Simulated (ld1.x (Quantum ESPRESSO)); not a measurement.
# Am: variants of one TM semilocal potential

Base potential:

Am, norm-conserving Troullier–Martins (semilocal form), made with ld1.x (Quantum ESPRESSO) 7.5 (PBE, scalar-relativistic). Core [Xe] 4f14 5d10 6s2, reference 5f7 6p6 6d0.5 7s1.5 7p0. Waves: 7s (bound): rc 3.10 bohr; 6p (bound): rc 2.45 bohr; 5f (bound): rc 1.25 bohr; 6d (bound): rc 3.75 bohr. Local part: the d channel. Core correction: none.

All-electron outer shells of the reference configuration (PBE, scalar-relativistic, ld1.x):

| shell | level (eV) | outermost node (bohr) | outermost maximum (bohr) |
| --- | --- | --- | --- |
| 5d | -110.94 | 0.41 | 0.75 |
| 6s | -50.57 | 0.73 | 1.26 |
| 6p | -22.63 | 0.83 | 1.52 |
| 7s | -3.80 | 1.66 | 3.43 |
| 5f | -2.30 | 0.41 | 0.96 |
| 6d | -1.08 | 1.01 | 2.48 |
| 7p | -0.94 | 2.15 | 5.25 |

Cutoffs, loose and tight: the cutoffs (Ry, on a coarse ladder) from which the occupation-weighted sum of valence levels, in a spherical-Bessel basis at the reference potential, stays within 10 and 1 mRy of its value at 400 Ry. They do not see the model core or the augmentation charge, which bear on the density cutoff. Test errors are all-electron minus pseudo excitation energies from the reference, over the configurations 5f7 6p6 6d0 7s2 7p0; 5f7 6p6 6d0 7s1 7p0; 5f7 6p6 6d0 7s0 7p0; 5f7 6p6 6d0 7s1 7p1; 5f7 6p6 6d0 7s1.5 7p0; 5f6 6p6 6d0 7s0 7p0; 5f6 6p6 6d1 7s1 7p0. A dash means not determined; rows that change the core or the reference have their own tests. The largest error is taken over the tests solved by every variant that gives reliable tests at all: 5f6 6p6 6d0 7s0 7p0; 5f6 6p6 6d1 7s1 7p0; 5f7 6p6 6d0 7s0 7p0; 5f7 6p6 6d0 7s1 7p0; 5f7 6p6 6d0 7s1.5 7p0; 5f7 6p6 6d0 7s2 7p0.

A true bound ghost makes a file unfit for plane-wave use even where its test errors are small: the radial tests pick states by their node count and pass the ghost by. Where a test does run into it, the solver fails or the error is huge.

In the semilocal form every listed channel keeps its own potential, so the choice of the local channel does not act on these tests. It acts once the file is put into the separable form.

A semilocal file is local in each channel, so a ghost entry of none says nothing of the separable form that plane-wave codes build from it.

On the changes marked as counting shells twice: ld1.x takes every shell without a wave as core, so the model core holds the marked electrons as well and exchange and correlation see them twice. This cancels in the reference configuration, but the file is broken for other ones, and its errors say nothing about a proper core correction.

```csv
change,outcome,"cutoff, loose","cutoff, tight",bound ghosts,largest test error (meV)
base,generated,140 Ry,160 Ry,none,+183
"core [Xe] 4f14 5d10, valence charge 17; reference 5f7 6s2 6p6 6d0 7s1 7p0; waves now 6p (bound): rc 1.65 bohr; 6d (bound): rc 2.95 bohr; 5f (bound): rc 0.95 bohr; 6s (bound): rc 2.40 bohr; local potential the s channel; core correction a·sin(br)/r model core inside 0.65 bohr (7s counted twice)","generated, misses its reference levels by 3.99 eV",200 Ry,260 Ry,"s (extra level of the local part), p",-8965 over the solved tests; 3 of 7 tests not solved or not reliable
core correction a·sin(br)/r model core inside 1.46 bohr,generated,140 Ry,160 Ry,none,+132
reference 5f7 6p6 6d0 7s0 7p0,generated,140 Ry,160 Ry,none,-139 over the solved tests; 2 of 7 tests not solved or not reliable
wave 5f (bound): rc 1.25 bohr becomes 5f (bound): rc 0.82 bohr,generated,over 300 Ry,over 300 Ry,none,+203
wave 6p (bound): rc 2.45 bohr becomes 6p (bound): rc 3.02 bohr,generated,140 Ry,160 Ry,none,+231
wave 7s (bound): rc 3.10 bohr becomes 7s (bound): rc 1.92 bohr,failed: the pseudo-atom did not reach self-consistency,–,–,–,–
local potential the s channel,generated,140 Ry,160 Ry,none,+183
wave 6d (bound): rc 3.75 bohr becomes 6d (bound): rc 2.64 bohr,generated,140 Ry,160 Ry,none,+178
```

Task: What comes out with this change to the base: form changed from semilocal to separable (Kleinman–Bylander), still TM; local potential all-electron potential smoothed inside 3.75 bohr (lloc = -2)?

Result: outcome: generated; cutoff, loose: 140 Ry; cutoff, tight: 160 Ry; bound ghosts: none; largest test error (meV): -179.

Task: What comes out with this change to the base: reference 5f7 6p6 6d0 7s1 7p0?

Result: outcome: generated; cutoff, loose: 140 Ry; cutoff, tight: 160 Ry; bound ghosts: none; largest test error (meV): +155.

Task: What comes out with this change to the base: all radii scaled by about 1.13 (s 3.50, p 2.76, d 4.22, f 1.40 bohr)?

Result: outcome: generated; cutoff, loose: 120 Ry; cutoff, tight: 140 Ry; bound ghosts: none; largest test error (meV): +239.

Time and hardware: 12 timed runs behind this (1 unconverged or failed) lasted 2.2 to 7.9 s of wall time each (median 5 s), on one thread (processor not recorded).
